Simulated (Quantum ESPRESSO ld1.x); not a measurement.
Input (ld1.x (Quantum ESPRESSO 7.5)):

```
 &input
    atom='Am',
    iswitch=1,
    rel=1,
    lsd=1,
    dft='PW',
    config='[Rn] 5f6 7s2 7p1',
    prefix='ld1',
    max_out_wfc=37,
    file_charge='ld1.rho',
 /
```

Output:

```
     Program LD1 v.7.5 starts

     --------------------------- All-electron run ----------------------------

     scalar relativistic calculation

     atomic number is 95.00
     dft =PW   lsd =1 sic =0 latt =0  beta=0.20 tr2=1.0E-14
     Exchange-correlation= PW
                           (   1   4   0   0   0   0   0)
     mesh =2145 r(mesh) =  99.29777 a.u. xmin = -8.00 dx = 0.00800
     1 Ry =  13.60569312 eV, c = 137.03599908

     n l     nl                  e(Ry)          e(Ha)          e(eV)
     1 0     1S 1( 1.00)     -9229.6240     -4614.8120   -125575.4324
     2 0     2S 1( 1.00)     -1747.5492      -873.7746    -23776.6176
     2 1     2P 1( 3.00)     -1433.9947      -716.9973    -19510.4916
     3 0     3S 1( 1.00)      -446.0872      -223.0436     -6069.3255
     3 1     3P 1( 3.00)      -359.8069      -179.9034     -4895.4219
     4 0     4S 1( 1.00)      -116.0531       -58.0265     -1578.9827
     4 1     4P 1( 3.00)       -87.9249       -43.9625     -1196.2793
     3 2     3D 1( 5.00)      -288.9274      -144.4637     -3931.0582
     5 0     5S 1( 1.00)       -26.5494       -13.2747      -361.2233
     5 1     5P 1( 3.00)       -17.6996        -8.8498      -240.8156
     4 2     4D 1( 5.00)       -61.0169       -30.5084      -830.1770
     6 0     6S 1( 1.00)        -4.2685        -2.1343       -58.0765
     5 2     5D 1( 5.00)        -8.7717        -4.3858      -119.3449
     4 3     4F 1( 7.00)       -32.9464       -16.4732      -448.2582
     6 1     6P 1( 3.00)        -2.1247        -1.0624       -28.9082
     5 3     5F 1( 6.00)        -0.7258        -0.3629        -9.8749
     7 0     7S 1( 1.00)        -0.4574        -0.2287        -6.2236
     7 1     7P 1( 1.00)        -0.1622        -0.0811        -2.2062
     1 0     1S 2( 1.00)     -9229.6239     -4614.8120   -125575.4306
     2 0     2S 2( 1.00)     -1747.5463      -873.7732    -23776.5792
     2 1     2P 2( 3.00)     -1433.9920      -716.9960    -19510.4551
     3 0     3S 2( 1.00)      -446.0395      -223.0197     -6068.6764
     3 1     3P 2( 3.00)      -359.7573      -179.8787     -4894.7479
     4 0     4S 2( 1.00)      -116.0173       -58.0087     -1578.4961
     4 1     4P 2( 3.00)       -87.8918       -43.9459     -1195.8285
     3 2     3D 2( 5.00)      -288.8874      -144.4437     -3930.5128
     5 0     5S 2( 1.00)       -26.3896       -13.1948      -359.0495
     5 1     5P 2( 3.00)       -17.4985        -8.7493      -238.0795
     4 2     4D 2( 5.00)       -60.9805       -30.4903      -829.6820
     6 0     6S 2( 1.00)        -4.0394        -2.0197       -54.9588
     5 2     5D 2( 5.00)        -8.5337        -4.2669      -116.1070
     4 3     4F 2( 7.00)       -32.8955       -16.4478      -447.5668
     6 1     6P 2( 3.00)        -1.9523        -0.9761       -26.5619
     5 3     5F 2( 0.00)        -0.4920        -0.2460        -6.6942
     7 0     7S 2( 1.00)        -0.4064        -0.2032        -5.5295
     7 1     7P 2( 0.00)        -0.1262        -0.0631        -1.7172

     final scf error:  4.1E-15 reached in  41 iterations

     Etot =  -60751.029209 Ry,  -30375.514605 Ha, -826559.860325 eV
     Total magnetization:    7.00 Bohr mag.

     Ekin =   72583.294930 Ry,   36291.647465 Ha,  987546.036671 eV
     Encl = -154833.356641 Ry,  -77416.678320 Ha,-2106615.135657 eV
     Eh   =   22470.160143 Ry,   11235.080071 Ha,  305722.103327 eV
     Exc  =    -971.127641 Ry,    -485.563820 Ha,  -13212.864666 eV

     normalization and overlap integrals

     s(1S/1S) =  1.000000  <r> =   0.0130  <r2> =    0.0002  r(max) =   0.0076
     s(1S/2S) = -0.058806
     s(1S/3S) = -0.025635
     s(1S/4S) = -0.013090
     s(1S/5S) = -0.006682
     s(1S/6S) = -0.003027
     s(1S/7S) = -0.001026
     s(2S/2S) =  1.000000  <r> =   0.0545  <r2> =    0.0035  r(max) =   0.0459
     s(2S/3S) = -0.017000
     s(2S/4S) = -0.008247
     s(2S/5S) = -0.004158
     s(2S/6S) = -0.001878
     s(2S/7S) = -0.000636
     s(2P/2P) =  1.000000  <r> =   0.0513  <r2> =    0.0032  r(max) =   0.0397
     s(2P/3P) = -0.012663
     s(2P/4P) = -0.005865
     s(2P/5P) = -0.002835
     s(2P/6P) = -0.001142
     s(2P/7P) = -0.000314
     s(3S/3S) =  1.000000  <r> =   0.1409  <r2> =    0.0227  r(max) =   0.1298
     s(3S/4S) = -0.006150
     s(3S/5S) = -0.002975
     s(3S/6S) = -0.001332
     s(3S/7S) = -0.000450
     s(3P/3P) =  1.000000  <r> =   0.1459  <r2> =    0.0247  r(max) =   0.1340
     s(3P/4P) = -0.005008
     s(3P/5P) = -0.002322
     s(3P/6P) = -0.000928
     s(3P/7P) = -0.000255
     s(4S/4S) =  1.000000  <r> =   0.3040  <r2> =    0.1042  r(max) =   0.2888
     s(4S/5S) = -0.002194
     s(4S/6S) = -0.000955
     s(4S/7S) = -0.000322
     s(4P/4P) =  1.000000  <r> =   0.3291  <r2> =    0.1229  r(max) =   0.3104
     s(4P/5P) = -0.001754
     s(4P/6P) = -0.000683
     s(4P/7P) = -0.000187
     s(3D/3D) =  1.000000  <r> =   0.1329  <r2> =    0.0206  r(max) =   0.1097
     s(3D/4D) = -0.003683
     s(3D/5D) = -0.001518
     s(5S/5S) =  1.000000  <r> =   0.6258  <r2> =    0.4376  r(max) =   0.5982
     s(5S/6S) = -0.000644
     s(5S/7S) = -0.000214
     s(5P/5P) =  1.000000  <r> =   0.7068  <r2> =    0.5605  r(max) =   0.6637
     s(5P/6P) = -0.000452
     s(5P/7P) = -0.000122
     s(4D/4D) =  1.000000  <r> =   0.3408  <r2> =    0.1335  r(max) =   0.3129
     s(4D/5D) = -0.001285
     s(6S/6S) =  1.000000  <r> =   1.3657  <r2> =    2.0824  r(max) =   1.2588
     s(6S/7S) = -0.000120
     s(5D/5D) =  1.000000  <r> =   0.8236  <r2> =    0.7700  r(max) =   0.7484
     s(4F/4F) =  1.000000  <r> =   0.3340  <r2> =    0.1301  r(max) =   0.2709
     s(4F/5F) = -0.000655
     s(6P/6P) =  1.000000  <r> =   1.6922  <r2> =    3.2220  r(max) =   1.5010
     s(6P/7P) = -0.000062
     s(5F/5F) =  1.000000  <r> =   1.2561  <r2> =    1.9311  r(max) =   0.9513
     s(7S/7S) =  1.000000  <r> =   3.6400  <r2> =   14.9382  r(max) =   3.1334
     s(7P/7P) =  1.000000  <r> =   5.2790  <r2> =   31.6727  r(max) =   4.4554
     s(1S/1S) =  1.000000  <r> =   0.0130  <r2> =    0.0002  r(max) =   0.0076
     s(1S/2S) = -0.058807
     s(1S/3S) = -0.025636
     s(1S/4S) = -0.013088
     s(1S/5S) = -0.006703
     s(1S/6S) = -0.002990
     s(1S/7S) = -0.000999
     s(2S/2S) =  1.000000  <r> =   0.0545  <r2> =    0.0035  r(max) =   0.0459
     s(2S/3S) = -0.017001
     s(2S/4S) = -0.008246
     s(2S/5S) = -0.004171
     s(2S/6S) = -0.001855
     s(2S/7S) = -0.000620
     s(2P/2P) =  1.000000  <r> =   0.0513  <r2> =    0.0032  r(max) =   0.0397
     s(2P/3P) = -0.012664
     s(2P/4P) = -0.005865
     s(2P/5P) = -0.002846
     s(2P/6P) = -0.001111
     s(2P/7P) = -0.000298
     s(3S/3S) =  1.000000  <r> =   0.1409  <r2> =    0.0227  r(max) =   0.1298
     s(3S/4S) = -0.006150
     s(3S/5S) = -0.002984
     s(3S/6S) = -0.001315
     s(3S/7S) = -0.000439
     s(3P/3P) =  1.000000  <r> =   0.1459  <r2> =    0.0247  r(max) =   0.1340
     s(3P/4P) = -0.005008
     s(3P/5P) = -0.002332
     s(3P/6P) = -0.000903
     s(3P/7P) = -0.000242
     s(4S/4S) =  1.000000  <r> =   0.3040  <r2> =    0.1043  r(max) =   0.2888
     s(4S/5S) = -0.002200
     s(4S/6S) = -0.000943
     s(4S/7S) = -0.000313
     s(4P/4P) =  1.000000  <r> =   0.3291  <r2> =    0.1229  r(max) =   0.3104
     s(4P/5P) = -0.001761
     s(4P/6P) = -0.000665
     s(4P/7P) = -0.000178
     s(3D/3D) =  1.000000  <r> =   0.1329  <r2> =    0.0206  r(max) =   0.1097
     s(3D/4D) = -0.003683
     s(3D/5D) = -0.001526
     s(5S/5S) =  1.000000  <r> =   0.6245  <r2> =    0.4359  r(max) =   0.5934
     s(5S/6S) = -0.000639
     s(5S/7S) = -0.000209
     s(5P/5P) =  1.000000  <r> =   0.7050  <r2> =    0.5578  r(max) =   0.6637
     s(5P/6P) = -0.000442
     s(5P/7P) = -0.000117
     s(4D/4D) =  1.000000  <r> =   0.3407  <r2> =    0.1335  r(max) =   0.3129
     s(4D/5D) = -0.001291
     s(6S/6S) =  1.000000  <r> =   1.3773  <r2> =    2.1198  r(max) =   1.2588
     s(6S/7S) = -0.000116
     s(5D/5D) =  1.000000  <r> =   0.8215  <r2> =    0.7666  r(max) =   0.7424
     s(4F/4F) =  1.000000  <r> =   0.3338  <r2> =    0.1300  r(max) =   0.2709
     s(4F/5F) = -0.000643
     s(6P/6P) =  1.000000  <r> =   1.7223  <r2> =    3.3425  r(max) =   1.5130
     s(6P/7P) = -0.000058
     s(5F/5F) =  1.000000  <r> =   1.3009  <r2> =    2.1134  r(max) =   0.9513
     s(7S/7S) =  1.000000  <r> =   3.7209  <r2> =   15.6355  r(max) =   3.2095
     s(7P/7P) =  1.000000  <r> =   5.5570  <r2> =   35.3711  r(max) =   4.6003

     ------------------------ End of All-electron run ------------------------
```

Run on one thread of a shared host, so times are rough (Intel(R) Xeon(R) Processor @ 2.60GHz): 1.1 s of CPU time, 2.7 s wall, 41 iterations on 2145 mesh points.
